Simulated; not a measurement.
All-electron atom: the hafnium ion Hf3+ in [Xe] 4f14 5d0.75 6s0.25 (fractional occupations, a model configuration).

Method: Dirac Kohn-Sham, XLYP, spin-unpolarised, spherical densities, point nucleus; open shells are shared between the two j in proportion to 2j + 1; computed with a radial shooting solver on a logarithmic mesh with Libxc functionals.

Energy parts (Ry):
total: -30195.7839
kinetic: 33786.6686
electron-nucleus: -75063.4667
Hartree: 11702.5921
exchange-correlation: -621.5780

Orbitals (lengths in bohr, moments of r in powers of bohr; r(90%) holds 90 % of the orbital's charge):
orbital  occ.  eigenvalue (Ry)  r(90%)
1s1/2       2        -4795.098  0.0345
2s1/2       2        -821.2314   0.124
2p1/2       2        -784.3894   0.110
2p3/2       4        -696.7440   0.120
3s1/2       2        -188.6802   0.306
3p1/2       2        -172.3597   0.298
3p3/2       4        -153.5777   0.318
3d3/2       4        -125.9746   0.290
3d5/2       6        -121.8784   0.296
4s1/2       2        -39.63990   0.673
4p1/2       2        -32.95674   0.691
4p3/2       4        -28.65716   0.739
4d3/2       4        -17.68070   0.795
4d5/2       6        -16.89365   0.812
4f5/2       6         -3.35719    1.13
4f7/2       8         -3.22859    1.15
5s1/2       2         -6.96311    1.63
5p1/2       2         -5.05657    1.83
5p3/2       4         -4.46889    1.98
5d3/2     0.3         -2.06558    2.93
5d5/2    0.45         -2.01449    2.99
6s1/2    0.25         -1.95566    3.96

The highest occupied level is 6s1/2 at -26.608 eV. The density falls to 0.001 e/bohr^3 at r = 3.46 bohr.

Time and hardware: the run behind this took 0.2 s of wall time on one thread (processor not recorded).
